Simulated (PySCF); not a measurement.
These 5 structures share the formula C6H8N2OSi. Method: PBE0-D3(BJ)/def2-SVP geometry optimisation, gas phase in PySCF 2.14.0. Energies are electronic, without zero-point or thermal terms, for one conformer each. No frequencies were run at this level. Point groups hold within 0.08 Å.

Question: Order them by energy at this level, lowest first, and give relative energies in kJ/mol.
A. `[CH:1]#[C:2][c:3]1[c:4]([O:5][SiH3:6])[cH:7][n:8][n:9]1[CH3:10]` with C3–C4–O5–Si6 -177°
B. `[CH:1]#[C:2][c:3]1[cH:4][n:5]([SiH2:6][O:7][CH3:8])[cH:9][n:10]1` with C4–N5–Si6–O7 178°, N5–Si6–O7–C8 178°
C. `[CH:1]#[C:2][SiH2:3][n:4]1[cH:5][n:6][cH:7][c:8]1[O:9][CH3:10]` with C2–Si3–N4–C5 0°, C7–C8–O9–C10 1°
D. `[CH:1]#[C:2][Si@H:3]([O:4][CH3:5])[n:6]1[cH:7][cH:8][n:9][cH:10]1` with C2–Si3–O4–C5 35°, C2–Si3–N6–C7 50°
E. `[N:1]#[C:2][C:3]1([C:4]#[N:5])[CH2:6][O:7][CH2:8][CH2:9][SiH2:10]1` with C2–C3–C6–O7 56°, C3–C6–O7–C8 75°, C6–O7–C8–C9 -71°, O7–C8–C9–Si10 56°

Answer: D (0.0), B (37.8), E (91.8), C (124.9), A (140.4).

As drawn, the lowest has an Si–C bond, which the highest lacks; the highest has an N–N linkage, which the lowest lacks.

| SMILES | E (Eh) | E rel (kJ/mol) | dipole (D) | point group | A, B, C (MHz) |
| --- | --- | --- | --- | --- | --- |
| C#C[Si@H](OC)n1ccnc1 | -706.67197 | 0.0 | 5.13 | C1 | 1986, 747.6, 640.8 |
| C#Cc1cn([SiH2]OC)cn1 | -706.65757 | 37.8 | 5.55 | near Cs | 4992, 496.4, 455.3 |
| N#CC1(C#N)COCC[SiH2]1 | -706.63699 | 91.8 | 5.52 | C1 | 1593, 970.6, 913.9 |
| C#C[SiH2]n1cncc1OC | -706.62441 | 124.9 | 2.91 | Cs | 2207, 767.9, 575.7 |
| C#Cc1c(O[SiH3])cnn1C | -706.61848 | 140.4 | 0.76 | near Cs | 1939, 789.2, 566.7 |

Q: How do the relative energies change in single points at PBE0/pcSseg-1 (no added dispersion term) on the same geometries?

A: 
```tsv
SMILES	PBE0-D3(BJ)/def2-SVP (kJ/mol)	PBE0/pcSseg-1 (kJ/mol)	shift
C#C[Si@H](OC)n1ccnc1	0.0	0.0	0.0
C#Cc1cn([SiH2]OC)cn1	37.8	43.8	+6.0
N#CC1(C#N)COCC[SiH2]1	91.8	95.0	+3.2
C#C[SiH2]n1cncc1OC	124.9	132.9	+8.0
C#Cc1c(O[SiH3])cnn1C	140.4	158.2	+17.8
```

Each column counts from its own lowest isomer. The order is unchanged; the largest shift is 17.8 kJ/mol.

Q: As an exercise, what shares would exp(−E/RT) give at 1000 K from these electronic energies alone (no entropy, no degeneracies)?

A: RT = 8.314 kJ/mol: C#C[Si@H](OC)n1ccnc1 99.0 %, C#Cc1cn([SiH2]OC)cn1 1.0 %, N#CC1(C#N)COCC[SiH2]1 under 0.1 %, C#C[SiH2]n1cncc1OC under 0.1 %, C#Cc1c(O[SiH3])cnn1C under 0.1 %.

Wall time of the runs with 18 atoms in the input: PBE0/pcSseg-1 NMR shielding (5 runs), 69 to 95 s each; PBE0-D3(BJ)/def2-SVP geometry optimisation (5 runs), 3.2 to 8.4 min each. They ran on one thread of Arm Neoverse N1 or Intel Xeon at 2.7 GHz. The times give a sense of scale, and aren't a controlled comparison. The hosts were shared with other jobs, which can slow a run.
